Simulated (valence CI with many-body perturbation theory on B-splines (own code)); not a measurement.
Energy levels of Sg35+

Computed by relativistic CI+MBPT: three valence electrons over a frozen Dirac-Fock core [Xe] 4f14, a basis of 7 s, 7 p, 8 d, 6 f, 4 g, 1 h functions for each j, with the one-electron correlation potential Σ1 (screened to all orders), the two-electron term Σ2, the three-electron term Σ3, Breit, model QED; selected single and double excitations, second order for the rest, scaled by the run's own slope (own B-spline code, finite nucleus).

The last digits are not significant, and no measured levels were compared; by estimate large intervals hold to a few tenths of a per cent, small ones and those within an open d or f shell to about a per cent. The list stops below the first excitations out of the core.

Levels 1 to 19 of 19, with energies above the lowest level, (5d3/2^3) J=3/2. "Leading %" is the weight of the configuration and term that name the level; weights of strongly mixed levels are sums over their largest components and can fall short. In the jj column 3d3/2^4 stands for four electrons in 3d with j = 3/2.

```tsv
No.	Configuration	Term	J	E (eV)	Leading %	g	Second component	Leading jj
1	5d³	⁴F	3/2	0.000	41	0.746	41 % 5d³ ²D	5d3/2^3 (99 %)
2	5d³	⁴F	5/2	26.007	80	1.062	18 % 5d³ ²D	5d3/2^2 5d5/2 (99 %)
3	5d³	⁴P	3/2	27.563	38	1.168	34 % 5d³ ⁴F	5d3/2^2 5d5/2 (99 %)
4	5d³	²G	7/2	29.188	50	1.039	28 % 5d³ ⁴F	5d3/2^2 5d5/2 (99 %)
5	5d³	²H	9/2	29.189	49	1.033	41 % 5d³ ²G	5d3/2^2 5d5/2 (100 %)
6	5d³	⁴P	1/2	29.190	57	1.799	43 % 5d³ ²P	5d3/2^2 5d5/2 (100 %)
7	5d³	²D	5/2	35.998	48	1.222	27 % 5d³ ⁴P	5d3/2^2 5d5/2 (98 %)
8	5d³	⁴F	7/2	54.652	70	1.137	27 % 5d³ ²G	5d3/2 5d5/2^2 (99 %)
9	5d³	⁴F	9/2	56.238	49	1.136	40 % 5d³ ²H	5d3/2 5d5/2^2 (99 %)
10	5d³	⁴P	3/2	57.341	40	1.109	37 % 5d³ ²D	5d3/2 5d5/2^2 (100 %)
11	5d³	²P	1/2	58.209	57	1.531	43 % 5d³ ⁴P	5d3/2 5d5/2^2 (100 %)
12	5d³	⁴P	5/2	58.362	47	1.327	31 % 5d³ ²D	5d3/2 5d5/2^2 (98 %)
13	5d³	²H	11/2	59.039	100	1.088		5d3/2 5d5/2^2 (100 %)
14	5d³	²D	5/2	61.268	45	1.083	43 % 5d³ ²F	5d3/2 5d5/2^2 (99 %)
15	5d³	²F	7/2	61.323	76	1.084	22 % 5d³ ²G	5d3/2 5d5/2^2 (99 %)
16	5d³	²D	3/2	67.119	83	0.863	13 % 5d³ ²P	5d3/2 5d5/2^2 (98 %)
17	5d³	²G	9/2	84.841	48	1.175	40 % 5d³ ⁴F	5d5/2^3 (99 %)
18	5d³	²P	3/2	88.429	44	1.164	38 % 5d³ ²D	5d5/2^3 (98 %)
19	5d³	²D	5/2	91.428	58	1.177	21 % 5d³ ²F	5d5/2^3 (98 %)
```

The ionisation energy to 5d² ³F2 of the next ion comes out as 1182.9 eV (NIST: 1181 ± 5 eV (theoretical)). All 19 levels together are meant to be complete up to 115.722 eV.

Timing: the run behind this took 57 s on one thread of Intel Xeon at 2.3 GHz. The host was shared with other jobs.
